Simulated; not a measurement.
`CC(C)[SiH]`. Charge 0, multiplicity 1.

```xyz
12

C    -0.805    1.155   -0.224
C    -0.169    0.067    0.613
C     0.120   -1.231   -0.148
Si    1.692    0.023    0.993
H    -0.885    2.089    0.339
H    -0.204    1.360   -1.114
H    -1.816    0.884   -0.550
H    -0.762   -0.143    1.504
H     0.002   -1.108   -1.223
H     1.202   -1.587   -0.026
H    -0.441   -2.092    0.215
H     2.066    0.583   -0.380
```

**Question.** What are the harmonic wavenumbers in cm⁻¹ at PBE0-D4/def2-TZVP (finite differences of forces, unscaled)? (An estimate is asked.)

**Answer.** The calculation gave: 217, 236, 273, 303, 386, 582, 630, 783, 844, 928, 996, 1011, 1107, 1161, 1184, 1339, 1394, 1401, 1424, 1484, 1493, 1531, 2011, 2555, 3027, 3088, 3095, 3101, 3122, 3173.

**Question.** Is this a minimum?

**Answer.** Yes, all 30 modes are real.

**Question.** Give the ideal-gas thermochemistry at 298.15 K and 1 bar (rigid rotor, harmonic oscillator; point group C1, symmetry number 1).

**Answer.** Zero-point energy 262.5 kJ/mol; H(298) − E = 280.1 kJ/mol; entropy 308.3 J/(mol·K), of which translation 162.2, rotation 105.7, vibration 40.4; G(298) − E = 188.1 kJ/mol.

**Question.** And at 400, 500, 600, 800 and 1000 K?

**Answer.** 
```tsv
T (K)	H − E (kJ/mol)	S (J/mol/K)	G − E (kJ/mol)
400	290.8	339.2	155.1
500	303.6	367.7	119.8
600	318.4	394.6	81.6
800	352.7	443.8	-2.3
1000	392.0	487.5	-95.5
```

Wall times of runs on this molecule (12 atoms): PBE0-D4/def2-TZVP relaxation, 36 s; PBE0-D4/def2-TZVP vibrational analysis, 3.9 min. They ran on 2 threads (processor not recorded). The program was a development build.
